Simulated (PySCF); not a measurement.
Geometries of 4 isomers of C2H8N2Si2, from PBE0-D3(BJ)/def2-SVP geometry optimisation, gas phase (PySCF 2.14.0). One conformer each, no zero-point energy, no frequencies.

Problem. Which is lowest in electronic energy at this level?
A.
```xyz
14
angstrom
N     -1.230    1.699   -1.850
C     -1.404    0.673   -1.339
C     -1.550   -0.585   -0.640
Si    -0.803   -0.473    1.127
Si     1.472    0.111    0.894
N      1.732    0.400   -0.795
H     -2.613   -0.870   -0.589
H     -1.007   -1.367   -1.195
H     -1.602    0.522    1.905
H     -0.986   -1.818    1.757
H      1.797    1.226    1.848
H      2.324   -1.054    1.286
H      1.178    1.111   -1.267
H      2.684    0.399   -1.147
```
B.
```xyz
14
angstrom
C      2.390   -0.161   -0.078
C      1.613    0.926   -0.161
Si    -0.180    0.871    0.350
N     -0.668   -0.663    1.034
Si    -1.862   -0.958   -0.208
N     -1.365    0.562   -0.903
H      1.981   -1.116    0.273
H      3.451   -0.151   -0.354
H      2.065    1.866   -0.508
H     -0.461    2.082    1.184
H     -0.498   -1.092    1.931
H     -3.279   -1.027    0.274
H     -1.640   -2.169   -1.063
H     -1.555    1.006   -1.788
```
C.
```xyz
14
angstrom
C      0.278    2.945    0.707
C      0.781    1.864    0.459
Si     1.537    0.215    0.102
N      0.729   -1.076    0.933
Si    -0.875   -1.624    0.536
N     -1.587   -0.355   -0.383
H     -0.157    3.904    0.927
H      1.526    0.025   -1.374
H      2.944    0.263    0.598
H      1.152   -1.403    1.796
H     -1.534   -1.989    1.832
H     -0.933   -2.822   -0.358
H     -1.726    0.580   -0.017
H     -2.138   -0.538   -1.211
```
D.
```xyz
14
angstrom
C      2.344    0.547    0.269
C      1.346   -0.336    0.424
N     -0.002   -0.083    0.260
Si    -1.462   -1.059    0.404
N     -2.335    0.391   -0.008
Si    -0.903    1.377   -0.159
H      3.379    0.244    0.426
H      2.157    1.587   -0.015
H      1.589   -1.367    0.710
H     -1.708   -1.619    1.769
H     -1.562   -2.191   -0.569
H     -3.317    0.591   -0.120
H     -0.618    1.920   -1.523
H     -0.768    2.501    0.817
```

Solution. B. That is `C=C[SiH]1N[SiH2]N1`, 5.9 kcal/mol below the next.

```csv
SMILES,atoms numbered as above,E (Eh),relative (kcal/mol),relative (kJ/mol),dipole (D)
C=C[SiH]1N[SiH2]N1,[CH2:1]=[CH:2][SiH:3]1[NH:4][SiH2:5][NH:6]1,-768.79570,0.0,0.0,0.63
C=CN1[SiH2]N[SiH2]1,[CH2:1]=[CH:2][N:3]1[SiH2:4][NH:5][SiH2:6]1,-768.78623,5.9,24.9,1.84
C#C[SiH2]N[SiH2]N,[CH:1]#[C:2][SiH2:3][NH:4][SiH2:5][NH2:6],-768.74170,33.9,141.8,1.26
N#CC[SiH2][SiH2]N,[N:1]#[C:2][CH2:3][SiH2:4][SiH2:5][NH2:6],-768.74169,33.9,141.8,2.54
```

As drawn, the lowest has a four-membered ring and a C=C bond outside aromatic rings, which the highest lacks; the highest has a C≡N group and an Si–Si bond, which the lowest lacks.

Cost: 4 timed runs behind this (PBE0-D3(BJ)/def2-SVP geometry optimisation; inputs of 14 atoms) took 47 s to 1.7 min of wall time each, on one thread of Arm Neoverse V1 or Arm Neoverse V2. The hosts were shared, so the times are rough.
